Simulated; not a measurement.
Basis sets compared for WCp(SnMe3)(CO)3 (C₁₁H₁₄O₃SnW). Charge 0, multiplicity 1. Geometry PBE-D4/def2-SVP. The program on 2 threads of AMD EPYC 7R13 on a shared host and a share (18 GiB) of an NVIDIA H100 80GB HBM3; times are rough, and most runs start from earlier orbitals.

```
atom   x (Å)   y (Å)   z (Å)
  W1  -1.323   0.267   0.377
  C2  -0.329  -1.593   1.531
  C3  -1.468  -2.073   0.802
  C4  -2.635  -1.439   1.336
  C5  -2.214  -0.558   2.397
  C6  -0.792  -0.657   2.515
  H7   0.708  -1.922   1.395
  H8  -1.445  -2.808  -0.011
  H9  -3.668  -1.614   1.013
 H10  -2.870   0.057   3.024
 H11  -0.163  -0.120   3.235
Sn12   1.303   0.312  -0.842
 C13   1.557   1.908  -2.291
 C14   2.785   0.549   0.748
 C15   1.600  -1.616  -1.830
 H16   2.576   1.868  -2.722
 H17   1.408   2.885  -1.794
 H18   0.813   1.792  -3.101
 H19   2.590   1.493   1.293
 H20   2.741  -0.298   1.461
 H21   3.798   0.590   0.302
 H22   1.541  -2.446  -1.100
 H23   0.819  -1.754  -2.603
 H24   2.597  -1.632  -2.314
 C25  -0.419   2.009   0.680
 O26   0.105   3.026   0.945
 C27  -2.846   1.497   0.040
 O28  -3.764   2.199  -0.132
 C29  -1.445   0.120  -1.599
 O30  -1.562  -0.042  -2.756
```

In the def2 sets Sn, W take a core potential; there is no spin–orbit coupling. Single mean-field runs in def2-TZVP are fitted with def2-universal-jkfit.

```tsv
level	functions	energy (Eh)	HOMO (eV)	LUMO (eV)	wall time
PBE-D4/def2-SVP	324	-933.6037	-5.40	-2.00	3.2 s
PBE0-D4/def2-SVP	324	-933.5776	-6.41	-1.24	2.9 s
```

Q: Estimate the rows for PBE-D4/def2-TZVP (with forces), PBE0-D4/def2-TZVP.

A: 
| level | functions | energy (Eh) | HOMO (eV) | LUMO (eV) | wall time |
| --- | --- | --- | --- | --- | --- |
| PBE-D4/def2-TZVP (with forces) | 608 | -934.3640 | -5.46 | -2.10 | 6.5 s |
| PBE0-D4/def2-TZVP | 608 | -934.3338 | -6.39 | -1.27 | 5.5 s |
